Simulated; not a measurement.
Computed with an electronic-structure code on PBE0-D4/def2-TZVP structures; ΔE is electronic, products minus reactants. CCSD(T)/CBS is the MP2 limit (def2-TZVPP, def2-QZVPP) plus CCSD(T) − MP2 in def2-TZVPP, frozen cores. This one scheme is used for every species. DFT in def2-TZVPP. B3LYP here is the variant with VWN-RPA as its local correlation; programs differ in this. For Ti outer-core shells are correlated without core-valence functions, which leaves a few kJ/mol of doubt a bond. Scalar relativity is left out up to krypton. One conformer a species, not always the lowest.

`[CH3][Ti-]1([OH])([OH])[O]C=CC=[O+]1` + HCl → `[CH3][Ti-]1([OH])([Cl])[O]C=CC=[O+]1` + H₂O  (ligand exchange at a Ti–O bond)

`[CH3][Ti-]1([OH])([OH])[O]C=CC=[O+]1`:

```xyz
17

C     1.900   -0.259    1.309
Ti    0.232   -0.963    0.297
O    -0.740   -1.991    1.412
O     1.089   -2.198   -0.700
O    -0.698    0.737    0.927
C    -1.291    1.689    0.363
C    -1.460    1.818   -1.012
C    -0.970    0.841   -1.863
O    -0.340   -0.199   -1.517
H     1.612    0.236    2.237
H     2.580   -1.090    1.511
H     2.401    0.459    0.650
H    -0.723   -2.950    1.368
H     1.233   -2.227   -1.646
H    -1.705    2.464    1.021
H    -1.987    2.671   -1.416
H    -1.134    0.961   -2.941
```

HCl:

Z-matrix (Å, degrees):
```
Cl
H 1 1.279
```

`[CH3][Ti-]1([OH])([Cl])[O]C=CC=[O+]1`:

Z-matrix (Å, degrees):
```
Ti
C 1 3.047
O 1 1.783 2 102.8
O 1 2.041 2 17.4 3 55.8
Cl 1 2.246 2 151.4 3 -147.1
C 1 3.017 2 46.7 3 -122.4
C 1 2.072 2 92.7 3 111.1
O 1 1.985 2 64.0 3 -121.5
C 2 1.393 1 95.9 3 124.0
H 2 1.096 1 145.3 3 -54.9
H 3 0.960 1 127.3 2 -162.1
H 6 1.095 1 143.3 2 178.2
H 7 1.090 1 109.7 2 -171.3
H 7 1.096 1 106.3 2 70.6
H 7 1.090 1 110.5 2 -48.5
H 9 1.080 2 120.1 1 179.8
```

H₂O:

Z-matrix (Å, degrees):
```
O
H 1 0.960
H 1 0.960 2 105.1
```

| level | ΔE (kJ/mol) | difference from CCSD(T)/CBS |
| --- | --- | --- |
| PBE-D4 | -29.4 | 7.9 |
| PBE0-D4 | -35.2 | 2.1 |
| B3LYP-D4 | -30.0 | 7.3 |
| BHLYP-D4 | -35.8 | 1.5 |
| ωB97M-V | -30.3 | 7.0 |
| B2PLYP | -29.9 | 7.4 |
| PBE | -27.6 | 9.7 |
| revPBE | -27.7 | 9.6 |
| BLYP | -22.1 | 15.2 |
| B3LYP | -26.9 | 10.4 |
| r2SCAN0 | -35.2 | 2.1 |
| CCSD/def2-TZVPP | -29.8 | 7.5 |
| CCSD(T)/def2-TZVPP | -29.8 | 7.5 |
| MP2/def2-QZVPP | -41.4 | -4.1 |
| HF/CBS(def2) | -38.4 | -1.1 |
| MP2/CBS(def2) | -44.3 | -7.0 |
| CCSD(T)/CBS | -37.3 | 0 |

Largest T1 diagnostic among the species: 0.023, so the coupled-cluster value is less sure than usual.

At CCSD(T), def2-SVP lies +17.0 kJ/mol from the extrapolated value and def2-TZVPP +7.5 kJ/mol. The D4 term adds −3.2 kJ/mol with B3LYP and −1.7 kJ/mol with PBE0; it sums over pairs of atoms, weighted by their polarisabilities, and B3LYP, whose exchange is more repulsive, gets the larger term.

CCSD(T)/CBS has its own doubt, a few kJ/mol and more with outer-core shells, so smaller differences from it don't rank the levels.

Wall times of runs on species here (2 to 17 atoms): CCSD(T)/def2-QZVPP single point (2 runs), 0.95 to 1.4 s each on 2 threads; PBE0-D4/def2-TZVPP single point (4 runs), 0.2 to 5.5 s each on 2 to 4 threads, plus one NVIDIA H100 GPU for 2 of the runs; PBE-D4/def2-TZVPP single point (4 runs), 0.25 to 6.5 s each on 2 to 4 threads, plus one NVIDIA H100 GPU for 2 of the runs; wB97M-V/def2-TZVPP single point (4 runs), 0.55 to 10 s each on 2 to 4 threads, plus one NVIDIA H100 GPU for 2 of the runs; MP2/def2-QZVPP single point (2 runs), 8.5 to 9.5 s each on one NVIDIA H100 GPU, with 4 threads; CCSD(T)/def2-TZVPP single point (4 runs), 0.25 to 47 s each on 2 to 4 threads, plus one NVIDIA H100 GPU for 2 of the runs. The processor was AMD EPYC 7R13 (where recorded). Some hosts and some GPUs were shared, so the times are rough. The program was a development build.
